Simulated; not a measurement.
Values are calculated unless marked as measured or tabulated.
Species: Ho+. Configuration: [Xe] 4f11.25 6s0.75 (fractional occupations, a model configuration). Code: a radial shooting solver on a logarithmic mesh with Libxc functionals. Model: scalar-relativistic Kohn-Sham, PBEsol, spin-polarised, spherical densities, finite nucleus; open shells are filled with parallel spins first (spin-orbit coupling, left out, can overturn this in heavy ions); Fermi nuclear charge, rms radius 5.2022 fm.

Unscreened Slater integrals over Kohn-Sham orbitals (hartree). They are taken over the spin-up orbitals.

\begin{tabular}{lr}
integral & value \\ \hline
F0(4f,4f) & 1.1139 \\
F2(4f,4f) & 0.51125 \\
F4(4f,4f) & 0.31752 \\
F6(4f,4f) & 0.22756 \\
F0(4f,6s) & 0.31723 \\
G3(4f,6s) & 0.012214 \\
F0(4f,5p) & 0.70623 \\
F2(4f,5p) & 0.24121 \\
G2(4f,5p) & 0.13382 \\
G4(4f,5p) & 0.10053 \\
F0(4f,5s) & 0.80653 \\
G3(4f,5s) & 0.15616 \\
F0(6s,6s) & 0.24409 \\
F0(6s,5p) & 0.30378 \\
G1(6s,5p) & 0.023913 \\
F0(6s,5s) & 0.30881 \\
G0(6s,5s) & 0.012120 \\
F0(5p,5p) & 0.59170 \\
F2(5p,5p) & 0.31627 \\
F0(5p,5s) & 0.63957 \\
G1(5p,5s) & 0.42253 \\
F0(5s,5s) & 0.70413 \\
\end{tabular}

Derived for the open shells (J is the average intra-shell exchange parameter used in DFT+U). 4f: F4/F2 = 0.621, F6/F2 = 0.445, J = (286 F2 + 195 F4 + 250 F6)/6435 = 0.04119 hartree.

Timing: the calculation behind this took 0.31 s (wall time) on one thread (processor not recorded).
